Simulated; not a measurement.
Values are calculated unless marked as measured or tabulated.
Mt I, 109 electrons, occupied as [Rn] 5f14 6d6.75 7s2 7d0.25 (fractional occupations, a model configuration). Level of theory: Dirac Kohn-Sham, PBEsol, spin-unpolarised, spherical densities, finite nucleus; open shells are shared between the two j in proportion to 2j + 1; Fermi nuclear charge, rms radius 6.02 fm (estimated from 0.836 A^(1/3) + 0.57 fm) (a radial shooting solver on a logarithmic mesh with Libxc functionals).

Radial electron density D(r) = 4 pi r^2 rho(r):

r (bohr),D(r) (e/bohr)
0.001197,74.28
0.001743,105.0
0.002538,140.2
0.003727,173.4
0.005428,191.6
0.007969,186.1
0.01161,166.6
0.01704,167.9
0.02482,204.3
0.03614,216.2
0.05307,182.7
0.07729,208.4
0.1135,201.8
0.1653,152.1
0.2426,166.5
0.3534,83.16
0.5147,68.98
0.7556,45.62
1.101,21.46
1.616,9.215
2.353,3.728
3.455,0.9873
5.032,0.1088
7.329,0.004137
10.76,0.002655
15.67,0.008114
23.01,0.01474
33.51,0.004337
49.19,0.0001031

D(r) has 6 maxima, at r = 0.00602, 0.0323, 0.0929, 0.220, 0.507, 23.8 bohr, and minima at 0.0141, 0.0566, 0.160, 0.439, 8.88 bohr, inside which lie 2.22, 10.59, 30.27, 63.66, 108.75 electrons.

Cost: the calculation behind this took 0.47 s on one thread (processor not recorded).
